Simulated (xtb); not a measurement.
Someone meant to run GFN2-xTB run with xtb on C$_{2}$H$_{5}$O$_{2}$ (SMILES CC(O)=[OH+]), charge +1, singlet, at a GFN2-xTB geometry, atoms displaced at random by about 0.06 Å a coordinate.

xtb was given this input:
```
$ xtb mol.xyz --gfn 2 --chrg 1 --uhf 0 --opt --cycles 2 --json

# file mol.xyz
9

C     -0.16051712     0.01859667     0.03652274
O      0.13771989     1.32054767    -0.11194882
O     -1.35308818    -0.35644871     0.05706711
H     -1.99570803     0.27971468     0.00279775
C      1.04803148    -0.97304780     0.04723429
H      2.05986362    -0.55541811    -0.07043687
H      0.98047335    -1.70318175     0.91287599
H      1.02410622    -1.52239455    -0.79293377
H      0.98042774     1.52503209    -0.17260633
```

The log (banner, timings and long lists left out):

```
     8   1 H        0.924     0.175     1.235     1.738
     9   1 H        0.804     0.394     0.495     1.106

 Mol. C6AA /au·bohr⁶  :        515.619285
 Mol. C8AA /au·bohr⁸  :      11118.226866
 Mol. α(0) /au        :         33.483332

Wiberg/Mayer (AO) data.
largest (>0.10) Wiberg bond orders for each atom

 ---------------------------------------------------------------------------
     #   Z sym  total        # sym  WBO       # sym  WBO       # sym  WBO
 ---------------------------------------------------------------------------
     1   6 C    3.877 --     3 O    1.406     2 O    1.332     5 C    1.079
     2   8 O    2.372 --     1 C    1.332     9 H    0.820     3 O    0.132
     3   8 O    2.429 --     1 C    1.406     4 H    0.805     2 O    0.132
     4   1 H    0.837 --     3 O    0.805
     5   6 C    3.953 --     1 C    1.079     6 H    0.967     7 H    0.911
                             8 H    0.897
     6   1 H    0.984 --     5 C    0.967
     7   1 H    0.970 --     5 C    0.911
     8   1 H    0.969 --     5 C    0.897
     9   1 H    0.845 --     2 O    0.820
 ---------------------------------------------------------------------------

Topologies differ in total number of bonds
Writing topology from bond orders to xtbtopo.mol

molecular dipole:
                 x           y           z       tot (Debye)
 q only:        0.391       0.064      -0.074
   full:        0.452       0.270      -0.101       1.363
molecular quadrupole (traceless):
                xx          xy          yy          xz          yz          zz
 q only:        5.404      -0.980       0.083      -0.407      -0.347      -5.487
  q+dip:        5.967      -1.010      -1.012      -0.443      -0.237      -4.954
   full:        5.756      -0.940      -1.194      -0.417      -0.178      -4.562

optimized geometry written to: xtbopt.xyz

           -------------------------------------------------
          | TOTAL ENERGY              -14.510170980356 Eh   |
          | GRADIENT NORM               0.016490407825 Eh/α |
          | HOMO-LUMO GAP               5.278131690203 eV   |
           -------------------------------------------------
```

Problem. Find the mistake and give the fix.

Solution. --cycles 2 stops the optimiser early. The run doesn't converge: `*** FAILED TO CONVERGE GEOMETRY OPTIMIZATION IN 2 ITERATIONS ***`. Mend: leave the default.
```diff
-$ xtb mol.xyz --gfn 2 --chrg 1 --uhf 0 --opt --cycles 2 --json
+$ xtb mol.xyz --gfn 2 --chrg 1 --uhf 0 --opt --json
```
The mended run converges to -14.51051 Eh.
